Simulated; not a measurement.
The gradient vanishes at this geometry of Ta(O)F3.

```xyz
5

Ta     0.0008     0.0004    -0.0009
O      1.0399     0.5344    -1.2607
F      1.0458    -0.9386     1.2470
F     -1.3037    -1.1151    -0.7658
F     -0.7828     1.5190     0.7805
```
Charge 0, spin multiplicity 1.

Minimum or saddle, according to B3LYP (VWN5)/def2-TZVP with def2 ECPs, unrestricted?

Minimum. Modes (cm⁻¹): 170, 170, 195, 262, 262, 679, 679, 684, 1014. No other multiplicity that converged ends lower. At this point <S²> = 0.00. Spin–orbit coupling is left out, which matters for heavy atoms.
